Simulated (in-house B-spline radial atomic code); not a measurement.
Successive ionisation energies of seaborgium; each step leads to the configuration of the next row (after the last: [He] 2s2 2p1). Dirac energy differences include first-order Breit, QED and recoil terms. NIST's values go from ground level to ground level; the uncertainty of those that are theory runs from under 0.1 % in few-electron ions to several per cent in heavy many-electron ones. Computed with a radial B-spline atomic code at the basis-set limit: Dirac-Hartree-Fock, average of the configuration, finite nuclei.

| ion | configuration | ionisation energy (eV) | tabulated value (eV) | tabulated kind | computed minus tabulated (eV) | highest orbital | largest mean radius (bohr) |
| --- | --- | --- | --- | --- | --- | --- | --- |
| Sg91+ | [Ne] 3s2 3p3 | 14933.9 | 14200 | tabulated theory | 734 | 3p3/2 | 0.12071 |
| Sg92+ | [Ne] 3s2 3p2 | 15139.0 | 16600 | tabulated theory | -1461 | 3p3/2 | 0.12027 |
| Sg93+ | [Ne] 3s2 3p1 | 15345.3 | 16800 | tabulated theory | -1455 | 3p3/2 | 0.11982 |
| Sg94+ | [Ne] 3s2 | ? | ? | tabulated theory | ? | ? | ? |
| Sg95+ | [Ne] 3s1 | 17531.3 | 17500 | tabulated theory | 31 | 3s1/2 | 0.10987 |
| Sg96+ | [He] 2s2 2p6 | ? | ? | tabulated theory | ? | ? | ? |
| Sg97+ | [He] 2s2 2p5 | 37757.3 | 35000 | tabulated theory | 2757 | 2p3/2 | 0.046396 |
| Sg98+ | [He] 2s2 2p4 | ? | ? | tabulated theory | ? | ? | ? |
| Sg99+ | [He] 2s2 2p3 | 38896.6 | 36100 | tabulated theory | 2797 | 2p3/2 | 0.04593 |
| Sg100+ | [He] 2s2 2p2 | 39472.6 | 44900 | tabulated theory | -5427 | 2p3/2 | 0.0457 |

Fill in the row of Sg94+.

ionisation energy (eV): 17308.4; tabulated value (eV): 17300; computed minus tabulated (eV): 8; highest orbital: 3s1/2; largest mean radius (bohr): 0.11022.

Fill in the row of Sg96+.

ionisation energy (eV): 37194.1; tabulated value (eV): 34500; computed minus tabulated (eV): 2694; highest orbital: 2p3/2; largest mean radius (bohr): 0.046633.

Fill in the row of Sg98+.

ionisation energy (eV): 38324.8; tabulated value (eV): 35600; computed minus tabulated (eV): 2725; highest orbital: 2p3/2; largest mean radius (bohr): 0.046162.

Where is the largest jump?

From Sg95+ to Sg96+, by a factor of 2.12 (17531 to 37194 eV); the highest orbital goes from 3s1/2 to 2p3/2.

Where a p, d or f electron is removed, the computed value is a mean over both j, so it misses the tabulated one by a part of the spin-orbit splitting; averaging over terms and missing correlation add to the gap, relatively most at low charge.

Cost: 11 timed runs behind this needed 0.12 to 0.74 s of wall time each (median 0.37 s), on one thread (processor not recorded).
